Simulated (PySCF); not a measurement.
revPBE on Po- (polonium, charge -1), [Xe] 4f14 5d10 6s2 6p5, 2P determinant. Calculation: PySCF 2.14, in aug-cc-pwCVTZ-DK3 with one added diffuse shell each of s, d, f type (12s10p9d6f1g, 138 functions); scalar relativity by spin-free X2C-1e.

```
cycle= 1 E= -22196.4093600014  delta_E= -0.0264  |g|= 0.216  |ddm|= 1.46
cycle= 2 E= -22196.4102204166  delta_E= -0.00086  |g|= 0.153  |ddm|=  0.4
cycle= 3 E= -22196.4113743449  delta_E= -0.00115  |g|= 0.0222  |ddm|= 0.138
cycle= 4 E= -22196.4114598491  delta_E= -8.55e-05  |g|= 0.004  |ddm|= 0.0255
cycle= 5 E= -22196.411471915  delta_E= -1.21e-05  |g|= 0.000615  |ddm|= 0.0107
cycle= 6 E= -22196.4114722786  delta_E= -3.64e-07  |g|= 4.01e-05  |ddm|= 0.00196
cycle= 7 E= -22196.4114722805  delta_E= -1.88e-09  |g|= 6.05e-06  |ddm|= 0.000265
cycle= 8 E= -22196.4114722805  delta_E= -4.37e-11  |g|= 9.27e-07  |ddm|= 2.8e-05
converged SCF energy = -22196.4114722805  <S^2> = 0.75458826  2S+1 = 2.004583
```

Highest occupied orbital energy: 0.780 eV; ⟨L²⟩ = 2.03; populations by l: s 12.00, p 29.00, d 30.00, f 14.00.

Q: Can this result be used?

A: With care. The run converged. Spin-orbit coupling, absent here, splits the open shell strongly. At revPBE the highest occupied level has a positive energy, so only the finite basis holds that electron; in a semilocal or global hybrid functional this comes from self-interaction and does not mean that the real anion is unbound.
